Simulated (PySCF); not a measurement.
**$^{33}$S chemical shifts**

One computed conformer, non-relativistic, equivalent nuclei averaged, gas phase. σ from GIAO-PBE0/pcSseg-1; GFN2-xTB geometry; PySCF 2.14.

Shieldings were converted by a linear fit to measured shifts: $^{33}$S (scatter 33.3 ppm rms vs sulfate, solution or neat liquid). A few per cent of atoms miss by over 2 rms, more outside the fitted compound classes.

Q: Give the $^{33}$S shifts of `C=CCc1ncc(CO)s1`, `CSC1=C(F)C1`, `CN(C)C(=S)c1ccco1`.

A: 
| compound | environment | δ (ppm) |
| --- | --- | --- |
| C=CCc1ncc(CO)s1 | aromatic ring sulfur | -60 |
| CSC1=C(F)C1 | sulfide sulfur | -325 |
| CN(C)C(=S)c1ccco1 | thione sulfur | -21 |

Q: Match the shifts 687, -42, -318 ppm to `O=S(=O)(C1=CCOC1)C(F)(F)F`, `F[C@@]1(Cl)CCCC1=S`, `C#C[C@@H]1CNC(=O)[C@H]1SC`.

A: 687: F[C@@]1(Cl)CCCC1=S (thione sulfur); -42: O=S(=O)(C1=CCOC1)C(F)(F)F (sulfone sulfur); -318: C#C[C@@H]1CNC(=O)[C@H]1SC (sulfide sulfur).

Run times: 6 timed runs behind this (PBE0/pcSseg-1 NMR shielding; inputs of 11 to 19 atoms) took 24 to 80 s of wall time each (median 57 s), on one thread of various Arm Neoverse and Intel Xeon processors (where recorded). Some hosts were shared with other jobs.
